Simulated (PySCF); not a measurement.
## Correlation energy of Au (gold, neutral)

[Xe] 4f14 5d9 6s1 7s1, high-spin 4D determinant (an excited configuration). All numbers are calculated (PySCF 2.14, the spin-free X2C one-electron Hamiltonian (Gaussian nucleus), in x2c-TZVPPall with one added diffuse shell each of s, p, d, f type (12s8p8d4f1g, 113 functions)). Frozen: [Xe] 4f14; 11 electrons correlated.

| level | correlation energy (mhartree) |
| --- | --- |
| CCSD | -284.43 |
| (T) | -9.79 |
| CCSD(T) | -294.22 |

Diagnostics: T1 = 0.014, D1 = 0.0588, largest double amplitude 0.030.

Spin-orbit coupling, absent here, splits the open shell strongly. The outer electron is Rydberg-like, and this basis confines it to a smaller radius and binds it less than a complete one would.

Cost of the coupled-cluster step: about 80 core-seconds, for 11 correlated electrons.
